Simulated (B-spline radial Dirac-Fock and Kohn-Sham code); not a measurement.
Bh⁷⁵⁺: scattering cross sections and density moments

System: bohrium as Bh⁷⁵⁺ in the configuration 1s2 2s2 2p6 3s2 3p6 3d10 4s2 4p2 (predicted ground configuration).

The computed values come from a radial finite-basis atomic code: Dirac-Fock orbitals of the configuration average with a finite nucleus.

```
Sum of ⟨r⟩                          : 3.356 bohr
Sum of ⟨r²⟩                         : 0.5414 bohr²
Sum of ⟨1/r⟩                        : 860.85 per bohr
Langevin diamagnetic susceptibility : -0.429 × 10⁻⁶ cm³/mol
Lamb shielding (α²/3)Σ⟨1/r⟩         : 15280 ppm
```

Coherent scattering is the Thomson cross section weighted by f₀², without anomalous dispersion; incoherent scattering is Klein-Nishina weighted by S. The Lamb formula is the non-relativistic shielding expression. Electron correlation is left out. A dash stands where the photon energy is too low for the impulse approximation behind that column.

| hν (keV) | coherent (b) | incoherent (b) | incoherent per electron (b) |
| --- | --- | --- | --- |
| 1 | 680.7 | – | – |
| 2 | 679.0 | – | – |
| 5 | 667.7 | – | – |
| 17.4793 | 546.7 | – | – |
| 20 | 515.7 | – | – |
| 50 | 240.2 | 6.151 | 0.192 |
| 200 | 31.79 | 9.827 | 0.307 |
| 500 | 6.505 | 8.361 | 0.261 |

Incoherent scattering overtakes coherent scattering between 200 and 500 keV.
